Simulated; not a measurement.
2,2-difluorooxete (C₃H₂F₂O), SMILES FC1(F)C=CO1.

Coordinates come from a B3LYP-D3(BJ)/def2-SVP optimisation.

Two levels are set side by side: PBE/def2-SVPD and PBE0/def2-SVPD. Energy differences of separate SCF runs at the same geometry; the states with an electron removed or added have multiplicity 2 and 2. Differences are taken from unrounded values.

| quantity | PBE0 |
|---|---|
| vertical ionisation energy (eV) | 10.00 |
| vertical singlet–triplet gap (eV) | 3.62 |

Q: What does PBE give, and how far is it from PBE0? (Estimate from the structure and the level; the computed values follow.)

A: 
```csv
quantity,PBE,PBE minus PBE0
vertical ionisation energy (eV),9.87,-0.13
vertical singlet–triplet gap (eV),3.70,0.08
```
